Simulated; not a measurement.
Species: Bk-. Configuration: [Rn] 5f10 7s2.

Calculated with a radial shooting solver on a logarithmic mesh with Libxc functionals: scalar-relativistic Kohn-Sham, LDA (Slater exchange, VWN5 correlation), spin-polarised, spherical densities, point nucleus; open shells are filled with parallel spins first (spin-orbit coupling, left out, can overturn this in heavy ions); hard spherical wall at 2.5 bohr.

Energy parts (hartree):
total: -32050.8630
kinetic: 38756.3399
electron-nucleus: -82359.5352
Hartree: 12060.9888
exchange-correlation: -508.6564

Orbitals (lengths in bohr, moments of r in powers of bohr; r(max) is where P^2 peaks; r(90%) holds 90 % of the orbital's charge):
| orbital | occ. | eigenvalue (hartree) | r(max) | r(90%) |
|---|---|---|---|---|
| 1s down | 1 | -4858.554 | 0.007341 | 0.0234 |
| 1s up | 1 | -4858.554 | 0.007341 | 0.0234 |
| 2s up | 1 | -925.3424 | 0.04438 | 0.0827 |
| 2s down | 1 | -925.3416 | 0.04438 | 0.0827 |
| 2p up | 3 | -752.1940 | 0.03858 | 0.0819 |
| 2p down | 3 | -752.1932 | 0.03858 | 0.0819 |
| 3s up | 1 | -235.7303 | 0.1261 | 0.201 |
| 3s down | 1 | -235.7143 | 0.1261 | 0.201 |
| 3p up | 3 | -188.3230 | 0.1304 | 0.213 |
| 3p down | 3 | -188.3063 | 0.1304 | 0.213 |
| 3d up | 5 | -150.7495 | 0.1068 | 0.200 |
| 3d down | 5 | -150.7360 | 0.1068 | 0.200 |
| 4s up | 1 | -60.09701 | 0.2801 | 0.420 |
| 4s down | 1 | -60.08516 | 0.2801 | 0.420 |
| 4p up | 3 | -44.66687 | 0.3023 | 0.460 |
| 4p down | 3 | -44.65595 | 0.3024 | 0.460 |
| 4d up | 5 | -30.38669 | 0.3049 | 0.488 |
| 4d down | 5 | -30.37468 | 0.3049 | 0.487 |
| 4f up | 7 | -15.65610 | 0.2618 | 0.496 |
| 4f down | 7 | -15.63931 | 0.2619 | 0.496 |
| 5s up | 1 | -11.92177 | 0.5742 | 0.850 |
| 5s down | 1 | -11.87024 | 0.5738 | 0.849 |
| 5p up | 3 | -7.05487 | 0.6425 | 0.975 |
| 5p down | 3 | -6.99019 | 0.6418 | 0.973 |
| 5d up | 5 | -2.31497 | 0.7229 | 1.18 |
| 5d down | 5 | -2.23955 | 0.7217 | 1.18 |
| 6s up | 1 | -0.17143 | 1.244 | 1.82 |
| 6s down | 1 | -0.10055 | 1.246 | 1.82 |
| 6p up | 3 | 1.02766 | 1.469 | 1.96 |
| 6p down | 3 | 1.08765 | 1.474 | 1.96 |
| 5f up | 7 | 1.86280 | 0.9408 | 1.74 |
| 5f down | 3 | 1.93900 | 0.9405 | 1.75 |
| 6d up | 0 | 2.46898 | 1.687 | 2.06 |
| 6d down | 0 | 2.51842 | 1.691 | 2.06 |
| 7s up | 1 | 3.83903 | 1.937 | 2.16 |
| 7s down | 1 | 3.88759 | 1.939 | 2.16 |
| 6f up | 0 | 4.52013 | 1.878 | 2.12 |
| 6f down | 0 | 4.56803 | 1.880 | 2.12 |
| 7p up | 0 | 5.23711 | 2.005 | 2.18 |
| 7p down | 0 | 5.28761 | 2.007 | 2.18 |

The highest occupied level is 7s down at 105.79 eV. The configuration is held as typed, so some empty levels lie below it. Spin moment in Bohr magnetons: 4.

The run behind this needed 0.35 s of wall time on one thread (processor not recorded).
